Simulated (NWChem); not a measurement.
System: Al2H4O4Br2; SMILES of its parts [Al]([OH])([Br])[OH].[OH][Al]([Br])[OH]

Here is an NWChem input.

```
start job
memory heap 200 mb stack 900 mb global 1100 mb
geometry units angstroms noautosym nocenter noautoz
  Al     1.688997    -0.057409     0.145466
  Al    -1.687858     0.053537    -0.159013
  Br     0.055127     1.763293    -0.004859
  O      2.290088    -0.113174     1.731533
  H      3.223118    -0.032570     1.936848
  O      2.732662    -0.062241    -1.189517
  H      2.518539    -0.011116    -2.120939
  Br    -0.053611    -1.763867    -0.009908
  O     -2.730965     0.074734     1.175862
  H     -2.517781     0.046034     2.108293
  O     -2.290624     0.085122    -1.745188
  H     -3.228537     0.085194    -1.943861
end
basis spherical
  * library def2-svp
end
dft
  xc b3lyp
  iterations 150
  semidirect filesize 400000000
end
property
  response 1 0.0773
end
task dft property
```

Coordinates come from a PBE0/def2-SVP optimisation. No frequency run checked for a minimum.

Field at 589 nm.

Task: What results follow from this input? (B3LYP/def2-SVP.) Quantities: isotropic polarisability (bohr³); anisotropy (bohr³).

Result: 
| Item | Value |
|---|---|
| isotropic polarisability (bohr³) | 80.9 |
| anisotropy (bohr³) | 18.2 |
